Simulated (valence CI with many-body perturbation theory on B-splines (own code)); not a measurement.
**Ds VII: one-electron terms**

Computed by configuration interaction combined with many-body perturbation theory (CI+MBPT): four valence electrons over a frozen Dirac-Fock core [Rn] 5f14, radial functions for each j: 9 s, 9 p, 10 d, 8 f, 5 g, 3 h, 1 i, with the one-electron correlation potential Σ1, the two-electron term Σ2, the three-electron term Σ3, Breit, model QED; selected CI, second order for the rest, scaled by the run's own slope (own B-spline code, finite nucleus).

No measured spectrum was set against this ion. As an estimate, terms of the open shell hold to 2 to 4 % of their energy, and close levels can change places; different configurations can be misplaced against each other by 1,000 to 8,000 cm⁻¹. Core correlation moves these levels by up to 14000 cm⁻¹, and in measured spectra 5 to 20 % of such shifts remained as error; rates that hang on mixing are uncertain with them. The start configuration was taken from a lighter ion of the sequence.

These are the spectroscopic orbitals of the CI (the correlating ones are not listed), shaped by the core and the other valence electrons. h is the expectation value of the core's Dirac-Fock operator, without the valence repulsion; Σ1 is computed up to l = 3 at one energy for each symmetry, that of its lowest orbital but kept below the first core excitation, so for empty shells it is not the orbital's own correlation shift; Breit and QED include the response of the core.

| Orbital | h (hartree) | Σ1 (cm⁻¹) | Breit (cm⁻¹) | QED (cm⁻¹) | ⟨r⟩ (bohr) |
| --- | --- | --- | --- | --- | --- |
| 7s1/2 | -4.0678 | -12428 | 631 | 651 | 2.066 |
| 8s1/2 | -2.3551 | -3313 | 231 | 228 | 3.700 |
| 9s1/2 | -1.5564 | -1533 | 119 | 118 | 5.688 |
| 7p1/2 | -3.5804 | -11161 | 886 | 81.8 | 2.290 |
| 8p1/2 | -2.1313 | -3293 | 346 | 32.2 | 4.028 |
| 9p1/2 | -1.4334 | -1594 | 181 | 17.5 | 6.121 |
| 7p3/2 | -3.1645 | -6491 | 247 | 76.4 | 2.633 |
| 8p3/2 | -1.9401 | -2242 | 107 | 33.1 | 4.452 |
| 9p3/2 | -1.3283 | -1156 | 77.2 | 18.8 | 6.620 |
| 6d3/2 | -4.6582 | -15297 | 438 | -206 | 1.522 |
| 7d3/2 | -2.4984 | -3270 | 144 | -37.8 | 3.233 |
| 8d3/2 | -1.6173 | -1456 | 74.5 | -17.6 | 5.242 |
| 6d5/2 | -4.5108 | -12766 | 94.3 | -128 | 1.589 |
| 7d5/2 | -2.4396 | -3034 | 55.3 | -21.2 | 3.323 |
| 8d5/2 | -1.5871 | -1390 | 32.9 | -9.7 | 5.351 |
| 6f5/2 | -2.7651 | -8537 | -58.4 | -48.3 | 2.554 |
| 7f5/2 | -1.7437 | -3231 | -26.3 | -24.3 | 4.574 |
| 6f7/2 | -2.7489 | -7717 | -108 | -40.0 | 2.575 |
| 7f7/2 | -1.7339 | -2904 | -51.8 | -19.7 | 4.604 |
| 5g7/2 | -1.9046 |  | -20.8 | -4.4 | 3.670 |
| 5g9/2 | -1.9079 |  | -21.7 | -4.4 | 3.660 |

Among the shells of the start configuration 6d4, Σ1 is largest in size for 6d3/2, where it is 1.5 % of h.

Lowest root of each symmetry, sizes in configuration state functions:

```json
{"J": "0", "Parity": "even", "Roots": "8", "Reference": "30", "Variational": "21531", "Second order": "401480", "Change by selected CI (cm⁻¹)": "-6568", "Change by second order (cm⁻¹)": "-11"}
{"J": "1", "Parity": "even", "Roots": "10", "Reference": "55", "Variational": "31755", "Second order": "911729", "Change by selected CI (cm⁻¹)": "-5448", "Change by second order (cm⁻¹)": "-23"}
{"J": "2", "Parity": "even", "Roots": "16", "Reference": "83", "Variational": "30765", "Second order": "1431721", "Change by selected CI (cm⁻¹)": "-5936", "Change by second order (cm⁻¹)": "-69"}
{"J": "3", "Parity": "even", "Roots": "13", "Reference": "72", "Variational": "29237", "Second order": "1670486", "Change by selected CI (cm⁻¹)": "-6579", "Change by second order (cm⁻¹)": "-114"}
{"J": "4", "Parity": "even", "Roots": "13", "Reference": "63", "Variational": "29030", "Second order": "1969090", "Change by selected CI (cm⁻¹)": "-7204", "Change by second order (cm⁻¹)": "-131"}
{"J": "5", "Parity": "even", "Roots": "6", "Reference": "33", "Variational": "29557", "Second order": "1325905", "Change by selected CI (cm⁻¹)": "-7374", "Change by second order (cm⁻¹)": "-99"}
{"J": "6", "Parity": "even", "Roots": "3", "Reference": "18", "Variational": "27397", "Second order": "968984", "Change by selected CI (cm⁻¹)": "-8007", "Change by second order (cm⁻¹)": "-49"}
{"J": "2", "Parity": "odd", "Roots": "1", "Reference": "86", "Variational": "16194", "Second order": "638369", "Change by selected CI (cm⁻¹)": "-5841", "Change by second order (cm⁻¹)": "-54"}
```

The calculation behind this took 5.3 min of wall time on one thread of Intel Xeon at 2.3 GHz. The host was shared with other jobs.
